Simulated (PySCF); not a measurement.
Compound: CH6B3N3O.
Atom-mapped SMILES: `[O:1]=[CH:2][N:3]1[BH:4][NH:5][BH:6][NH:7][BH:8]1` (hydrogens: H9 on C2; H10 on B4; H11 on N5; H12 on B6; H13 on N7; H14 on B8)

Computed by this run: PySCF 2.14.0, PBE0-D3(BJ)/def2-SVP geometry optimisation, gas phase; density fitting, grid level 1; the optimiser is geomeTRIC in internal coordinates, started from a GFN2-xTB structure with every atom displaced at random (about 0.01 Å).

Step 3: E = -9668.8860 eV
```
atom  x, y, z in Å  |  force x, y, z in eV/Å
O1      2.7999   -1.4254   -0.4721   -0.100  -0.080  -0.392
C2      2.2446   -0.3637   -0.4567    0.289   0.102   1.209
N3      0.8901   -0.1569   -0.1628   -0.093  -0.067  -0.328
B4      0.0380   -1.2723    0.2238    0.015  -0.028  -0.021
N5     -1.3355   -0.9962    0.4496   -0.014   0.021   0.024
B6     -1.9128    0.3031    0.3240    0.043  -0.014   0.008
N7     -1.0314    1.3666   -0.0388   -0.018   0.070  -0.030
B8      0.3527    1.1781   -0.2798   -0.041  -0.006   0.015
H9      2.8096    0.5979   -0.4986   -0.085   0.014  -0.459
H10     0.4928   -2.3745    0.3660    0.003   0.002  -0.030
H11    -1.9322   -1.7640    0.7301    0.007  -0.005  -0.009
H12    -3.0881    0.4960    0.5219    0.005   0.003  -0.004
H13    -1.4105    2.2996   -0.1363   -0.006   0.002   0.021
H14     1.0757    2.0984   -0.5782   -0.003  -0.015  -0.006
```

Step 4: E = -9668.8898 eV
```
atom  x, y, z in Å  |  force x, y, z in eV/Å
O1      2.7415   -1.4411   -0.5277    0.493   0.009   0.310
C2      2.2585   -0.3546   -0.3833   -0.451  -0.247  -0.915
N3      0.8983   -0.1502   -0.1203   -0.080   0.278   0.259
B4      0.0498   -1.2742    0.2480   -0.014   0.052  -0.004
N5     -1.3279   -0.9978    0.4463    0.008   0.032   0.008
B6     -1.9054    0.3006    0.3090   -0.109   0.019   0.020
N7     -1.0353    1.3780   -0.0395    0.049  -0.158  -0.003
B8      0.3523    1.1815   -0.2498    0.083   0.064   0.021
H9      2.8098    0.5933   -0.5949    0.028  -0.041   0.309
H10     0.5062   -2.3748    0.3931   -0.010   0.007  -0.005
H11    -1.9289   -1.7667    0.7140   -0.011   0.008  -0.015
H12    -3.0856    0.4833    0.4848   -0.017  -0.003   0.005
H13    -1.4184    2.3083   -0.1461    0.004  -0.024   0.014
H14     1.0780    2.1012   -0.5412    0.028   0.002  -0.005
```

Step 5: E = -9668.9240 eV
```
atom  x, y, z in Å  |  force x, y, z in eV/Å
O1      2.8017   -1.4221   -0.5067   -0.057   0.022   0.195
C2      2.2566   -0.3594   -0.4032    0.009   0.007  -0.375
N3      0.8955   -0.1575   -0.1335    0.025  -0.041   0.076
B4      0.0374   -1.2726    0.2401    0.026  -0.021  -0.008
N5     -1.3393   -0.9966    0.4485    0.000   0.007   0.018
B6     -1.9150    0.3024    0.3166    0.042  -0.011  -0.002
N7     -1.0293    1.3652   -0.0378   -0.019   0.055  -0.024
B8      0.3578    1.1769   -0.2600   -0.023  -0.012   0.036
H9      2.7947    0.6026   -0.5769   -0.015  -0.002   0.100
H10     0.4895   -2.3755    0.3815    0.010  -0.010  -0.014
H11    -1.9398   -1.7651    0.7186    0.006  -0.008  -0.012
H12    -3.0928    0.4954    0.4994    0.007   0.003   0.000
H13    -1.4082    2.2974   -0.1403   -0.007   0.016   0.010
H14     1.0841    2.0956   -0.5543   -0.004  -0.007   0.001
```

Step 6: E = -9668.9285 eV
```
atom  x, y, z in Å  |  force x, y, z in eV/Å
O1      2.8028   -1.4255   -0.4497   -0.051  -0.026   0.031
C2      2.2489   -0.3638   -0.4100    0.072   0.118   0.004
N3      0.8884   -0.1578   -0.1452    0.016  -0.104  -0.016
B4      0.0426   -1.2807    0.2288   -0.063   0.073  -0.007
N5     -1.3309   -0.9961    0.4449    0.011  -0.012   0.013
B6     -1.9041    0.3056    0.3205   -0.123   0.023   0.019
N7     -1.0356    1.3812   -0.0379    0.079  -0.177   0.007
B8      0.3477    1.1764   -0.2677    0.076   0.105   0.002
H9      2.7869    0.5965   -0.5856    0.003   0.015  -0.038
H10     0.4974   -2.3843    0.3599   -0.013   0.014  -0.014
H11    -1.9331   -1.7639    0.7128   -0.022   0.011  -0.004
H12    -3.0807    0.4931    0.5140   -0.015  -0.007   0.007
H13    -1.4155    2.3145   -0.1310    0.013  -0.035   0.010
H14     1.0781    2.0916   -0.5617    0.016   0.002  -0.013
```

**Question.** Estimate the geometry and energy of step 7. (The exact step hangs on the optimiser's Hessian estimate; all steps are aligned on step 6, rigid shifts and turns removed.)

**Answer.** E = -9668.9325 eV, largest force 0.138 eV/Å
```
atom  x, y, z in Å  |  force x, y, z in eV/Å
O1      2.8074   -1.4213   -0.4064    0.059  -0.026  -0.035
C2      2.2530   -0.3596   -0.4106   -0.017  -0.017   0.136
N3      0.8909   -0.1574   -0.1522   -0.007   0.039  -0.050
B4      0.0376   -1.2748    0.2212   -0.010  -0.019   0.000
N5     -1.3364   -0.9968    0.4443   -0.012  -0.004   0.010
B6     -1.9114    0.3040    0.3267    0.042  -0.012  -0.010
N7     -1.0298    1.3681   -0.0347   -0.020   0.059  -0.009
B8      0.3542    1.1781   -0.2734   -0.028  -0.033   0.041
H9      2.7867    0.5981   -0.6098    0.007   0.007  -0.063
H10     0.4907   -2.3799    0.3432   -0.010   0.001  -0.009
H11    -1.9368   -1.7674    0.7086    0.002  -0.004  -0.002
H12    -3.0866    0.4978    0.5248    0.005   0.002   0.001
H13    -1.4084    2.3022   -0.1216   -0.002   0.007   0.000
H14     1.0818    2.0955   -0.5678   -0.008   0.000  -0.011
```

The energy changes by -0.0040 eV. The first-order estimate −F·Δx gives -0.0093 eV and the mean of the old and new forces, exact on a quadratic surface, -0.0040 eV. The step makes an angle of 65° with the force vector and moves no atom by more than 0.044 Å.

The cost below is that of the whole optimisation. Time: 4.0 min wall; peak memory 0.63 GiB. Hardware: one thread, Intel Xeon at 2.50 GHz (x86_64), shared host with 64 logical CPUs at a one-minute load of 63.
